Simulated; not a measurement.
Saddle point of C$_{2}$H$_{8}$AlN, singlet (C₂H₈AlN ([CH3][Al]([CH3])[NH2]) → CH₄AlN ([CH3][Al][NH]) + CH₄; bonds formed: C2–H4; bonds broken: Al1–C2, N3–H4), PBE0-D4/def2-TZVP structure:

```
12
angstrom
Al -0.1573 -0.6327 -0.2664
C 0.4249 0.7380 1.3401
N -0.0534 -1.8955 0.8440
H 0.2777 -0.5425 1.4437
C -0.4291 0.3296 -1.9326
H -0.4550 1.3830 1.2568
H 1.2527 1.1663 0.7650
H 0.7366 0.7793 2.3874
H -0.1502 -2.8871 0.9790
H -1.0431 1.2228 -1.7881
H -0.9284 -0.3103 -2.6650
H 0.5243 0.6489 -2.3638
```

Energies are electronic, without zero-point energy. Barriers and step energies count from the start structure reached by relaxing down the imaginary mode; all methods use the PBE0-D4 structures, on which another method's saddle can fall below an end. Basis: def2-TZVPP, with def2-QZVPP for the basis limit; cores frozen in the correlated methods. B3LYP uses VWN-RPA correlation. Extrapolation: Hartree–Fock as exp(−7.88 √X), correlation as X^−2.97.

| method | barrier (kJ/mol) | step energy (kJ/mol) |
| --- | --- | --- |
| SPW92 | 256.7 | 252.5 |
| PBE-D4 | ? | 234.5 |
| BLYP-D4 | ? | 220.4 |
| r2SCAN-D4 | 290.2 | 249.2 |
| B97M-V | 308.6 | 250.9 |
| PBE0-D4 | 298.7 | 255.8 |
| B3LYP-D4 | 303.8 | 240.1 |
| r2SCAN0-D4 | 308.2 | 263.3 |
| BHLYP-D4 | 333.1 | 261.9 |
| CAM-B3LYP-D4 | 314.4 | 252.7 |
| wB97X-V | 317.1 | 259.6 |
| wB97M-V | 310.6 | 253.8 |
| B2PLYP | 304.6 | 239.0 |
| PBE-QIDH | 310.4 | 260.6 |
| RPA on PBE | 305.8 | 236.0 |
| HF | 379.2 | 273.1 |
| MP2 | ? | 241.2 |
| CCSD | 324.3 | 253.5 |
| CCSD(T) | 310.0 | 245.1 |

Question: Fill in the withheld barriers. (Judge from chemistry; the value comes from the calculation.)

Answer: By the calculation: PBE-D4 272.9; BLYP-D4 283.6; MP2 300.4 kJ/mol. Each is the energy of the saddle less that of the start structure, by the same method.

For comparison, the barrier by CCSD(T) at an estimated basis limit (MP2 extrapolated from triple and quadruple zeta, plus CCSD(T) − MP2 in triple zeta) is 307.4 kJ/mol.

The T1 diagnostic stays at or below 0.020.

Labels in which every atom is bracketed show which atoms are joined, not bond orders.

For scale, one of the runs: CCSD(T)/def2-TZVPP, 247 basis functions, launched by `dft run in.yaml --threads 4 --pin off --events-out ev --progress --plain --max-ram 9574MiB`. Time: 50 s of wall clock on 4 CPU threads of an Intel Xeon Platinum 8488C; the host was shared. Peak host memory: 5 GiB.
